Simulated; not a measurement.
Reactions of GeH₈Si₂ (`[SiH3][SiH2][GeH3]`).

Isolated molecules relaxed with PBE0-D4/def2-TZVP; ΔE leaves out vibrations. CCSD(T)/CBS adds triple-zeta CCSD(T) − MP2 to the extrapolated MP2 energy (def2 sets, frozen cores). This one scheme is used for every species. Elements past krypton have def2 core potentials. For Ga, Ge, In outer-core shells are correlated without core-valence functions, which leaves a few kJ/mol of doubt a bond. Scalar relativity is left out up to krypton. Each species was taken in one conformer, which may not be the lowest.

| reaction | CCSD(T)/CBS(def2) (kJ/mol) |
| --- | --- |
| `[SiH3][SiH2][GeH3]` + `F[Si](F)(F)S` → `S[SiH2][GeH3]` + `F[Si](F)(F)[SiH3]` | 16 |
| `[SiH3][SiH2][GeH3]` + `NCF` → `FCN[SiH2][SiH3]` + GeH₄ | ? |
| `[SiH3][SiH2][GeH3]` + `C[SiH](F)C#N` → `C[SiH]([GeH3])C#N` + `F[SiH2][SiH3]` | 24 |
| `[SiH3][SiH2][GeH3]` + `C[O][Ga]([OH])[SH]` → `C[O][Ga]([SH])[O][SiH3]` + `[SiH3][GeH3]` | -91 |
| `[SiH3][SiH2][GeH3]` + `O[SiH2]F` → `F[SiH2]O[SiH2][SiH3]` + GeH₄ | -71 |
| `[SiH3][SiH2][GeH3]` + `BNC=C=C` → `B[NH][GeH3]` + `C=C=C[SiH2][SiH3]` | ? |
| `[SiH3][SiH2][GeH3]` + `SS` → `S[S][GeH3]` + `[SiH3][SiH3]` | ? |
| `[SiH3][SiH2][GeH3]` + `[OH][In]([Cl])[O][SiH3]` → `[SiH3][O][In]([Cl])[O][SiH3]` + `[SiH3][GeH3]` | -93 |
| `[SiH3][SiH2][GeH3]` + BH₃ → `B[SiH2][GeH3]` + SiH₄ | 15 |
| `[SiH3][SiH2][GeH3]` + `[NH2][AlH2]` → `[AlH2][NH][SiH2][GeH3]` + SiH₄ | -42 |

Q: Fill in the missing values. (Estimate.)

A: The calculation gave: `[SiH3][SiH2][GeH3]` + `NCF` → `FCN[SiH2][SiH3]` + GeH₄: -11.4 kJ/mol; `[SiH3][SiH2][GeH3]` + `BNC=C=C` → `B[NH][GeH3]` + `C=C=C[SiH2][SiH3]`: -41.4 kJ/mol; `[SiH3][SiH2][GeH3]` + `SS` → `S[S][GeH3]` + `[SiH3][SiH3]`: -22.4 kJ/mol.

Largest T1 diagnostic: 0.015, for `[OH][In]([Cl])[O][SiH3]`.

Wall times of runs on species here (4 to 13 atoms): PBE0-D4/def2-TZVP relaxation (28 runs), 2 s to 3.7 min each on 2 to 4 threads, plus one NVIDIA H100 GPU for 3 of the runs; PBE0-D4/def2-TZVP vibrational analysis (22 runs), 3.5 s to 5.5 min each on 2 to 4 threads. They ran on various AMD EPYC, Arm Neoverse and Intel Xeon processors (where recorded). Some hosts and some GPUs were shared, so the times are rough. The program was a development build.
